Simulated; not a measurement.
The numbers below are computed, except where a source is named.
All-electron atom: the sulfur ion S3+ in [Ne] 3s1 3p1 4s1 (not the ground configuration). Level of theory: scalar-relativistic Kohn-Sham, PBE, spin-polarised, spherical densities, finite nucleus; open shells are filled with parallel spins first; Fermi nuclear charge, rms radius 3.2611 fm (a radial shooting solver on a logarithmic mesh with Libxc functionals).

X-ray form factor f0, the Fourier transform of the density (f0(0) = 13):

sin(theta)/lambda (1/angstrom),f0 (electrons)
0.05,12.661
0.1,11.864
0.15,11.004
0.2,10.278
0.25,9.663
0.3,9.093
0.4,8.019
0.5,7.070
0.6,6.230
0.8,4.739
1,3.540
1.25,2.523
1.5,1.934
2,1.412

The run behind this took 0.12 s of wall time on one thread (processor not recorded).
